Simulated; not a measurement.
Reactions of `N[SiH](S)Cl`.

Isolated molecules relaxed with PBE0-D4/def2-TZVP; ΔE leaves out vibrations. CBS: MP2 limit from def2 TZ/QZ plus the TZ coupled-cluster correction, frozen cores. This one scheme is used for every species. One conformer a species, not always the lowest.

(1) Order these by ΔE at CCSD(T)/CBS, lowest first. (An estimate is asked.)
A. `N[SiH](S)Cl` + `BO` → `BO[SiH](S)Cl` + NH₃
B. `N[SiH](S)Cl` + `C=C` → `C=C[SiH](N)Cl` + H₂S
C. `N[SiH](S)Cl` + `O[SiH3]` → `N[SiH](Cl)O[SiH3]` + H₂S
D. `N[SiH](S)Cl` + SiH₄ → `N[SiH]([SiH3])S` + HCl
E. `N[SiH](S)Cl` + `CCCF` → `FC[SiH](S)Cl` + `CCN`
F. `N[SiH](S)Cl` + `N[SiH2]S` → `N[SiH2]S[SiH](N)Cl` + H₂S
G. `N[SiH](S)Cl` + SiH₄ → `N[SiH]([SiH3])Cl` + H₂S

Largest T1 diagnostic: 0.014, for `BO`.

## Answers

(1) C (-65.2 kJ/mol), A (-28.2 kJ/mol), F (-14.2 kJ/mol), B (+54.1 kJ/mol), G (+69.5 kJ/mol), D (+115.5 kJ/mol), E (+137.8 kJ/mol).

Wall times of runs on species here: PBE0-D4/def2-TZVP vibrational analysis (15 runs), 1.5 s to 3.4 min each. They ran on 2 to 4 threads of various AMD EPYC, Arm Neoverse and Intel Xeon processors (where recorded), plus one NVIDIA H100 GPU for one of the runs. Some shared hosts and GPUs; development build.
